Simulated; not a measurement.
The numbers below are computed, except where a source is named.
The berkelium ion Bk79+, 18 electrons, occupied as [Ar] (the NIST ground configuration). Code: a radial shooting solver on a logarithmic mesh with Libxc functionals. Model: non-relativistic Kohn-Sham, LB94 model potential, spin-polarised, spherical densities, point nucleus; relativity is left out, which matters for an element this heavy.

Radial electron density D(r) = 4 pi r^2 rho(r):

```
   r/bohr * D(r) (the largest magnitude, 158, reaches the edge; | marks zero)
0.0007966 | *
0.0009887 | *
 0.001237 |  *
 0.001535 |    *
 0.001905 |      *
 0.002365 |         *
 0.002935 |             *
 0.003642 |                  *
 0.004521 |                        *
 0.005656 |                              *
 0.007019 |                                    *
 0.008711 |                                        *
  0.01081 |                                           *
  0.01342 |                                          *
  0.01665 |                                        *
  0.02067 |                                       *
  0.02586 |                                          *
  0.03209 |                                                *
  0.03983 |                                                      *
  0.04943 |                                                    *
  0.06135 |                                        *
  0.07614 |                          *
   0.0945 |                     *
   0.1182 |                        *
   0.1467 |                        *
   0.1821 |               *
    0.226 |     *
   0.2805 |*
   0.3482 *
   0.4321 *
```

D(r) has 3 maxima, at r = 0.0117, 0.0428, 0.131 bohr, and minima at 0.0202, 0.0945 bohr, inside which lie 1.94, 10.45 electrons.

Run time: the calculation behind this took 0.13 s on one thread (processor not recorded).
